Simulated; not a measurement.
Task: The hassium ion Hs13+ is in [Hg] 5f14 6p1. All-electron calculation, non-relativistic Kohn-Sham, PBE, spin-polarised, spherical densities, point nucleus. Program: a radial shooting solver on a logarithmic mesh with Libxc functionals. Open shells are filled with parallel spins first. One electron is removed from 5d, 5f, 6s, 6p in turn, with full relaxation. Which removal costs least, and what does each cost?

Result: 6p 236.85 eV; 6s 262.33 eV; 5f 278.35 eV; 5d 446.40 eV. The 6p electron leaves first.

Cost: 5 timed runs behind this needed 0.19 to 0.2 s of wall time each (median 0.19 s), on one thread (processor not recorded).
